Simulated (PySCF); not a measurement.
Calculation: PBE-D3(BJ)/def2-TZVP // TPSS-D3(BJ)/def2-SVP (PySCF 2.14.0). All species are isolated molecules in the gas phase. One relaxed conformer stands for a flexible species; it need not be the lowest. 

Reference species: [Zn(NH2)(OH)] (neutral, multiplicity 1).

| Item | Result |
|---|---|
| charge on the central atom (Mulliken) | 0.40 e |
| charge on the central atom (meta-Löwdin) | 1.14 e |

Changed species: [Zn(NH2)(SH)] (Y = SH; the reference has Y = OH).

Problem. Predict the effect on the charge on the central atom (Mulliken) and charge on the central atom (meta-Löwdin).

Solution. the charge on the central atom (Mulliken) decreases by 0.06 e, to 0.34 e; the charge on the central atom (meta-Löwdin) drops by 0.08 e, to 1.06 e.
